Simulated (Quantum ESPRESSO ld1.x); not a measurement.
The numbers below are computed, except where a source is named.
Problem. The mean radii <r> (bohr) of the occupied orbitals of an atom or ion are listed with their occupations. Code: ld1.x of Quantum ESPRESSO 7.5. Model: Dirac Kohn-Sham, BLYP, spin-unpolarised, spherical densities, point nucleus.

orbital  occ.      <r>
1s1/2       2  0.01299
2s1/2       2  0.05371
2p1/2       2  0.04332
2p3/2       4  0.05398
3s1/2       2   0.1401
3p1/2       2   0.1314
3p3/2       4   0.1505
3d3/2       4   0.1295
3d5/2       6   0.1351
4s1/2       2   0.3036
4p1/2       2   0.3015
4p3/2       4   0.3388
4d3/2       4   0.3342
4d5/2       6   0.3452
4f5/2       6   0.3314
4f7/2       8   0.3367
5s1/2       2   0.6263
5p1/2       2   0.6492
5p3/2       4   0.7292
5d3/2       4   0.8092
5d5/2       6   0.8373
6s1/2       2    1.388
6p1/2       2    1.557
6p3/2       4    1.821
5f5/2       3    1.327
7s1/2       1    3.717
5f7/2       4    1.383

Name the element and its charge. Open shells, if any, are shared by 2j + 1.

Solution. Z = 95, americium, charge +1: Am+ in [Rn] 5f7 7s1. The 1s radius gives Z: for a bare nucleus <r> = (2 gamma + 1)/(2Z) with gamma = sqrt(1 - (Z/c)^2), 0.01285 bohr for Z = 95, and screening makes it slightly larger (0.01299 here). The occupations add up to 94, and the charge is Z minus that.

The run behind this took 1.4 s of wall time on one thread (processor not recorded).
